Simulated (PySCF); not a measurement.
**Vibration and rotation of AsAt⁺**

PBE0 constants of AsAt⁺, ²Π (doublet), unpaired electrons π ↑ (As def2-SVP, At def2-SVP with ECP60; scalar-relativistic core potentials (PySCF 2.14); masses 74.9216 and 209.9871 u):

| Property | Result |
| --- | --- |
| ωe | 278.2 cm⁻¹ |
| ωexe | 0.852 cm⁻¹ |
| Be | 0.049875 cm⁻¹ |
| αe | 0.000145 cm⁻¹ |
| D (centrifugal) | 6.41e-09 cm⁻¹ |

Give the vibrational terms G(v) and spacings up to v = 3.

G(v) = ωe(v+½) − ωexe(v+½)².

```tsv
v	G(v) (cm⁻¹)	G(v) − G(v−1)	Bv (cm⁻¹)
0	139		0.04980
1	415	276	0.04966
2	690	275	0.04951
3	963	273	0.04937
```

Spin–orbit coupling is left out, which matters for elements this heavy, above all for dissociation energies. The state is the lowest determinant that a PBE0 search found; another state may lie lower at other levels.
